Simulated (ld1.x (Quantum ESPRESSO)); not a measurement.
# Transferability test, TM potential for Fe (Z = 26)

```json
{"Element": "iron (Fe)", "Generator": "ld1.x (Quantum ESPRESSO) 7.5", "Type": "norm-conserving Troullier–Martins (Kleinman–Bylander form)", "Functional": "PBE", "Relativity": "scalar-relativistic", "Frozen core": "[Ne] 3s2", "Valence charge": "14", "Reference configuration": "3p6 3d6 4s2 4p0", "Partial waves": "3p (bound): rc 0.70 bohr; 3d (bound): rc 1.50 bohr; 4s (bound): rc 1.90 bohr", "Local potential": "the s channel", "Core correction": "a·sin(br)/r model core, default radius (core density twice the valence density)"}
```

Energies are relative to the spin-unpolarised reference configuration 3p6 3d6 4s2 4p0; without spin polarisation the order of configurations can differ from experiment. Not all tests gave a result: 2 of 7 tests not solved or not reliable. Left out of the table: 3p6 3d6 4s0 4p0 (solver errors, printed error -36 meV); 3p6 3d5 4s2 4p1 (solver errors, printed error -1.1 eV).

```
valence configuration  charge  ΔE all-electron (eV)  error AE − PS (meV)
      3p6 3d6 4s1 4p0      +1                 8.729                 -5.3
      3p6 3d5 4s0 4p0      +3                59.155                 -227
      3p5 3d6 4s2 4p0      +1                67.679                 -550
      3p6 3d7 4s0 4p0      +1                 6.636                 -255
      3p6 3d4 4s0 4p0      +4               112.245                 -895
```

These tests converged, but a pseudo level misses the all-electron one widely, so the file describes the atom poorly there or has found another state: 3p6 3d5 4s0 4p0: empty 4p by 2.9 eV; 3p6 3d4 4s0 4p0: empty 4p by 4.5 eV (a node warning on the way).

Time and hardware: the run behind this took 1.1 s of wall time on one thread (processor not recorded).
